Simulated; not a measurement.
Basis sets compared for [RuCp(C5H4F)]+ (C₁₀H₉FRu⁺). The state is a doublet with charge 1. Geometry r2SCAN-D4/def2-SVP. The program on 4 threads of Intel Xeon Platinum 8488C on a shared host; times are rough, and most runs start from earlier orbitals.

```xyz
21

Ru   -0.194   -0.028    0.077
C     0.131   -1.847   -1.158
C     0.666   -0.698   -1.832
C    -0.409    0.211   -2.114
C    -1.603   -0.357   -1.585
C    -1.266   -1.635   -0.995
H     0.695   -2.718   -0.822
H     1.715   -0.544   -2.091
H    -0.324    1.168   -2.630
H    -2.596    0.092   -1.629
H    -1.960   -2.319   -0.502
C    -0.473    0.840    2.142
F    -1.605    0.784    2.795
C     0.522   -0.188    2.164
C     1.571    0.271    1.300
C     1.173    1.526    0.718
C    -0.130    1.870    1.211
H     0.511   -1.082    2.788
H     2.517   -0.245    1.130
H     1.765    2.130    0.028
H    -0.708    2.771    1.005
```

In the def2 sets Ru takes a core potential; there is no spin–orbit coupling.

```
           level  functions  energy (Eh)  HOMO (eV)  LUMO (eV)  wall time
 PBE-D4/def2-SVP        230    -580.1176      -9.97      -9.38        7 s
PBE0-D4/def2-SVP        230    -580.1058     -11.39      -8.26       19 s
```

Problem. Estimate the rows for PBE-D4/def2-TZVP, PBE0-D4/def2-TZVP.

Solution. 
```
            level  functions  energy (Eh)  HOMO (eV)  LUMO (eV)  wall time
 PBE-D4/def2-TZVP        435    -580.6741      -9.94      -9.34       16 s
PBE0-D4/def2-TZVP        435    -580.6607     -11.31      -8.18       40 s
```
